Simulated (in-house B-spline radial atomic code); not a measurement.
Ionisation energies with and without relativity, with size and susceptibility from the Dirac run. Dirac energy differences include first-order Breit, QED and recoil terms. NIST's values go from ground level to ground level; the uncertainty of those that are theory runs from under 0.1 % in few-electron ions to several per cent in heavy many-electron ones. Computed with a radial B-spline atomic code at the basis-set limit: non-relativistic Hartree-Fock and Dirac-Hartree-Fock, averages of the configuration (point nuclei without relativity, finite nuclei with it).

For ions that NIST doesn't list, the configuration is carried over from the isoelectronic series.

```
 ion           configuration     configuration after  ionisation non-relativistic (eV)  ionisation Dirac Breit and QED (eV)  tabulated value (eV)    tabulated kind  radius at density 0.001 (bohr)  diamagnetic susceptibility (10⁻⁶ cm³/mol)
Si3+                [Ne] 3s1            [He] 2s2 2p6                             44.64                                44.73              45.14179          measured                           3.045                                    -5.4365
Ti3+                [Ar] 3d1            [Ne] 3s2 3p6                             42.41                                42.21              43.26717          measured                           2.759                                     -10.24
Rh3+                [Kr] 4d6                [Kr] 4d5                             45.93                                45.34                    42  tabulated theory                           3.149                                    -20.779
Cs3+       [Kr] 4d10 5s2 5p4       [Kr] 4d10 5s2 5p3                             43.91                                44.23                    43  tabulated theory                           3.624                                    -29.937
Yb3+               [Xe] 4f13               [Xe] 4f12                             47.78                                41.74                 43.61    semi-empirical                           3.063                                    -25.371
Pt3+           [Xe] 4f14 5d7           [Xe] 4f14 5d6                             45.46                                44.08                    43  tabulated theory                           3.304                                    -29.516
Hs3+       [Rn] 5f14 6d4 7s1           [Rn] 5f14 6d4                                 -                                36.05                  37.7    semi-empirical                           3.798                                    -43.816
Og3+  [Rn] 5f14 6d10 7s2 7p3  [Rn] 5f14 6d10 7s2 7p2                             34.51                                37.35                     -                 -                           3.984                                    -51.951
```

Cost: 31 timed runs behind this needed 0.02 to 2.3 s of wall time each (median 0.61 s), on one thread (processor not recorded).
